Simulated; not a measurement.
The numbers below are computed, except where a source is named.
Ne4+, 6 electrons, occupied as [He] 2s2 2p2.

Code: a radial shooting solver on a logarithmic mesh with Libxc functionals. Model: Dirac Kohn-Sham, PBE, spin-unpolarised, spherical densities, finite nucleus; open shells fill j = l - 1/2 first; Fermi nuclear charge, rms radius 3.0055 fm.

Energy parts (eV):
| part | energy |
|---|---|
| total | -3283.067 |
| kinetic | 3287.134 |
| electron-nucleus | -7282.957 |
| Hartree | 970.518 |
| exchange-correlation | -257.763 |

Orbitals (lengths in bohr, moments of r in powers of bohr; <r^-3> diverges for s and p1/2; r(max) is where P^2 peaks):
| orbital | occ. | eigenvalue (eV) | <r^-3> | r(max) |
|---|---|---|---|---|
| 1s1/2 | 2 | -952.3270 | - | 0.1026 |
| 2s1/2 | 2 | -130.9568 | - | 0.6303 |
| 2p1/2 | 2 | -109.2638 | - | 0.5381 |
| 2p3/2 | 0 | -109.0880 | 18.46 | 0.5391 |
| 3s1/2 | 0 | -41.4873 | - | 1.905 |

The highest occupied level is 2p1/2 at -109.26 eV. The electron density at the nucleus is 661.9 e/bohr^3. The density falls to 0.001 e/bohr^3 at r = 2.01 bohr.

The run behind this took 0.05 s (wall time) on one thread (processor not recorded).
